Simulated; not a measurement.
C2H6GeSi can be A, `C1=[CH][GeH2][SiH2]1`, or B, `C#[C][GeH2][SiH3]`.

Isolated molecules relaxed with PBE0-D4/def2-TZVP; ΔE leaves out vibrations. CCSD(T)/CBS adds triple-zeta CCSD(T) − MP2 to the extrapolated MP2 energy (def2 sets, frozen cores). DFT in def2-TZVPP. B3LYP here is the variant with VWN-RPA as its local correlation; programs differ in this. For Ge outer-core shells are correlated without core-valence functions, which leaves a few kJ/mol of doubt a bond. Scalar relativity is left out up to krypton.

Q: Which is lower in electronic energy at CCSD(T)/CBS, and by how much? (An estimate is asked.)

A: Computed: A, by 69.3 kJ/mol.

Q: Give E(B) − E(A) in kJ/mol with PBE-D4, ωB97M-V, HF/def2-TZVPP, r2SCAN-D4, B3LYP, MP2/def2-TZVPP, B2PLYP. (Estimate.)

A: The calculation gave: PBE-D4 88.0, ωB97M-V 75.0, HF/def2-TZVPP 44.3, r2SCAN-D4 79.7, B3LYP 61.5, MP2/def2-TZVPP 63.6, B2PLYP 60.4. None reverses the order clearly.

Largest T1 diagnostic: 0.013.

From PBE to PBE0 (25 % exact exchange), in def2-TZVPP and without D4, E(B) − E(A) moves by +4.8 kJ/mol. In def2-TZVPP, CCSD(T) changes the Hartree–Fock value by +20.1 kJ/mol (the triples alone add +3.0 kJ/mol) and MP2 changes it by +19.3 kJ/mol.

Wall times of runs on species here (10 atoms): PBE-D4/def2-TZVPP single point (2 runs), 1.6 to 2.3 s each; PBE0-D4/def2-TZVP vibrational analysis, 91 s. They ran on 4 threads of Arm Neoverse V1 or Intel Xeon Platinum 8488C. The hosts were shared with other jobs. The program was a development build.
